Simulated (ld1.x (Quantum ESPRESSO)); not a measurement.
# How hard is this H (Z = 1) ultrasoft potential?

H, ultrasoft, made with ld1.x (Quantum ESPRESSO) 7.5 (PBE, scalar-relativistic). Core none, reference 1s1. Waves: 1s (bound): rcut 1.30, rcutus 1.40 bohr; 1s channel at 1.7 Ry: rcut 1.30, rcutus 1.40 bohr; 2p channel at -0.2 Ry: rcut 1.25, rcutus 1.60 bohr. Local part: all-electron potential smoothed inside 1.15 bohr (lloc = -2). Core correction: none. Augmentation charge: PSQ, inside the norm-conserving radii.

The pseudo-atom Hamiltonian at the reference potential is diagonalised in spherical Bessel functions j_l(qr) that vanish at 20 bohr, with q² up to the cutoff. All-electron valence levels (Ry): 1s -0.4772.

Question: How do the lowest levels (Ry) of each channel move with the cutoff, and are there ghosts?

Answer:

```
cutoff (Ry)     s #1    s #2    p #1    p #2    d #1    f #1    f #2  Σ f·Δε (mRy)
          8  -0.4529  0.0112  0.0294  0.1001  0.0773  0.1194  0.2591          24.3
         10  -0.4632  0.0107  0.0294  0.1001  0.0773  0.1194  0.2591          14.0
         12  -0.4697  0.0103  0.0294  0.1000  0.0773  0.1194  0.2591           7.5
         15  -0.4734  0.0101  0.0294  0.1000  0.0773  0.1194  0.2591           3.8
         18  -0.4761  0.0100  0.0294  0.1000  0.0773  0.1194  0.2591           1.1
         21  -0.4768  0.0099  0.0294  0.1000  0.0773  0.1194  0.2591           0.4
         25  -0.4771  0.0099  0.0294  0.1000  0.0773  0.1194  0.2591           0.2
         30  -0.4772  0.0099  0.0294  0.1000  0.0773  0.1194  0.2591           0.0
        400  -0.4772  0.0099  0.0294  0.1000  0.0773  0.1194  0.2591           0.0
```

Result: no extra level below or beside the all-electron valence levels (s, p, d, f tested); 10 mRy is reached at 12 Ry and 1 mRy at 21 Ry.

The run behind this took 0.45 s on one thread (processor not recorded).
